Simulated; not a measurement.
```yaml
crystal:
  periodic: [false, false, false]
  atoms:
    - {symbol: In, position_ang: [-0.238379, -0.405414, -0.000195]}
    - {symbol: C, position_ang: [1.883349, -0.744391, -0.004738]}
    - {symbol: H, position_ang: [2.324678, -0.356019, 0.925088]}
    - {symbol: H, position_ang: [2.349982, -0.225945, -0.855079]}
    - {symbol: H, position_ang: [2.077911, -1.822429, -0.078516]}
    - {symbol: C, position_ang: [-1.566142, 1.283861, 0.005430]}
    - {symbol: H, position_ang: [-1.447760, 1.853620, -0.928154]}
    - {symbol: H, position_ang: [-1.333929, 1.947874, 0.850843]}
    - {symbol: H, position_ang: [-2.602324, 0.930313, 0.087905]}
    - {symbol: Cl, position_ang: [-1.447396, -2.461479, -0.002563]}
basis:
  gaussian: {orbitals: def2-SVP}
hamiltonian: {xc: {name: HF}, pseudopotentials: {relativity: scalar}}
correlation: {method: ccsd}
scf: {omitted_lower_state_checks: [starts]}
```

```sh
$ dft run in.yaml --threads 2 --pin off --events-out ev --progress --plain --max-ram 4352MiB
```

It prints (some lines left out):

```
Functional definition: HF
1103 factors; integrals over basis functions are off by at most 1.3e-3 eV
mean field evaluation 1: about -19836.0476 eV, gradient 3.0e1 eV
mean field evaluation 2: about -19836.0622 eV, gradient 3.0e1 eV
mean field evaluation 4: about -19838.6321 eV, gradient 2.3e0 eV
mean field evaluation 8: about -19838.6564 eV, gradient 1.0e-1 eV
mean field -19838.65644088 eV, -729.0571770781 hartree, gradient 4.2e-6 eV, S^2 0.000000; 0 other end points of the search recorded, 0 dependent functions left out
11 core orbitals not correlated: weight in the atoms' cores, before any rotation towards them, 1.000 or more for the frozen orbitals, at most 0.000 for the correlated occupied ones
reference -19838.65644088 eV, -729.0571770781 hartree; 17, 17 occupied and 74, 74 virtual orbitals, 1103 factors
second order -13.95617693 eV of doubles, -0.00000000 eV of singles
cycle   1  -14.89520890 eV  change   -9.4e-1 eV  update   8.3e-2
cycle   2  -15.27282324 eV  change   -3.8e-1 eV  update   2.5e-2
cycle   3  -15.33923010 eV  change   -6.6e-2 eV  update   1.1e-2
cycle   4  -15.33948477 eV  change   -2.5e-4 eV  update   3.0e-3
cycle   5  -15.33844795 eV  change    1.0e-3 eV  update   1.1e-3
cycle   6  -15.33824944 eV  change    2.0e-4 eV  update   3.6e-4
cycle   7  -15.33823241 eV  change    1.7e-5 eV  update   1.2e-4
cycle   8  -15.33825194 eV  change   -2.0e-5 eV  update   4.5e-5
cycle   9  -15.33824443 eV  change    7.5e-6 eV  update   1.4e-5
Total energy: -19853.99468531 eV, -729.6208471642 hartree
Relativity: scalar
Checks for a lower state left out: starts
```

Hardware: 2 threads of Arm Neoverse V1 on a shared host. Wall time 6 s.

In the def2 sets In takes a core potential; there is no spin–orbit coupling. Correlated methods freeze 11 core orbitals; core or outer-core shells of In are correlated, in sets that lack core-valence functions.
